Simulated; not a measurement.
`CN([SiH3])[SiH2]O` → `CN[SiH2]O` + `[SiH2]`  (silylene loss)

Isolated molecules relaxed with PBE0-D4/def2-TZVP; ΔE leaves out vibrations. CBS: MP2 limit from def2 TZ/QZ plus the TZ coupled-cluster correction, frozen cores. This one scheme is used for every species. Each species was taken in one conformer, which may not be the lowest.

```json
{"species": "`CN([SiH3])[SiH2]O`", "HF/def2-QZVPP energy (Eh)": "-750.50146"}
{"species": "`CN[SiH2]O`", "HF/def2-QZVPP energy (Eh)": "-460.36395"}
{"species": "`[SiH2]`", "HF/def2-QZVPP energy (Eh)": "-290.03480"}
```

Work out ΔE.

ΔE = (-460.36395) + (-290.03480) − (-750.50146) = 0.10271 Eh = +269.7 kJ/mol. CCSD(T)/CBS gives +288.4 kJ/mol.

Largest T1 diagnostic among the species: 0.014.

From PBE to PBE0 (25 % exact exchange), in def2-TZVPP and without D4, ΔE moves by +11.7 kJ/mol. The D4 term adds +18.7 kJ/mol with B3LYP and +10.2 kJ/mol with PBE0; it sums over pairs of atoms, weighted by their polarisabilities, and B3LYP, whose exchange is more repulsive, gets the larger term.

B3LYP here is the variant with VWN-RPA as its local correlation; programs differ in this.

Wall-clock times of runs on species here (3 to 11 atoms): CCSD(T)/def2-QZVPP single point, 2.1 s; PBE0-D4/def2-TZVP vibrational analysis (2 runs), 0.9 s to 2.4 min each. They ran on 2 threads of Arm Neoverse V2 (where recorded). Some hosts were shared, and the program was a development build.
